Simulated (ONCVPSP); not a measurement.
## Plane-wave convergence, ONCV potential for Ce (Z = 58)

```json
{
  "Element": "Ce",
  "Generator": "ONCVPSP 4.0.1",
  "Type": "optimised norm-conserving Vanderbilt (ONCV)",
  "Functional": "PBEsol",
  "Relativity": "scalar-relativistic",
  "Frozen core": "[Kr] 4d10",
  "Valence charge": "12",
  "Reference configuration": "4f1 5s2 5p6 5d1 6s1.75 (charge +0.25)",
  "Partial waves": "5s+6s: rc 2.60 bohr, ncon 4, nbas 8, qcut 4.8 1/bohr, 3 projectors, debl 3.9 Ha; 5p: rc 2.45 bohr, ncon 4, nbas 8, qcut 6.8 1/bohr, 2 projectors, debl 2 Ha; 5d: rc 3.25 bohr, ncon 4, nbas 8, qcut 4 1/bohr, 2 projectors, debl 2.2 Ha; 4f: rc 0.85 bohr, ncon 4, nbas 7, qcut 14.7 1/bohr, 2 projectors, debl 2.5 Ha",
  "Local potential": "polynomial inside 0.55 bohr (lpopt 2, dvloc0 0 Ha)",
  "Core correction": "none"
}
```

Q: For each optimised wave give the share of its norm inside rc, the residual kinetic energy above qcut (Ha) and the cutoffs (Ha) for errors of 10, 1, 0.1 and 0.01 mHa per electron.

A:

```
         wave  norm inside rc  residual KE  10 mHa  1 mHa  0.1 mHa  0.01 mHa
           5s           0.971      1.3e-06     4.8    7.4      9.0      10.6
           6s           0.098      2.9e-06     2.4    7.1      9.1      11.0
s projector 3           0.114      5.4e-04     8.9   11.1     25.8      42.4
           5p           0.875      1.1e-08     6.2   11.6     14.8      17.2
p projector 2           0.151      5.0e-08     7.0   12.9     16.2      18.7
           5d           0.685      6.6e-06     4.2    5.6      6.7       7.8
d projector 2           0.224      6.2e-04     5.9    7.6     12.4      26.9
           4f           0.419      7.3e-03   105.0  244.2    291.9     408.0
f projector 2           0.135      6.2e-03   104.1  154.7    258.4     361.7
```

The occupied waves need 244 Ha and 292 Ha for 1 and 0.1 mHa. Note: ghosts flagged at negative energy: s at -369.6 eV, p at -273.3 eV; GHOST(+) flagged for d at 46.4 eV, s at 171.5 eV. A true bound ghost makes a file unfit for plane-wave use.

The ONCVPSP run behind this took 6.9 s of wall time on one thread (processor not recorded).
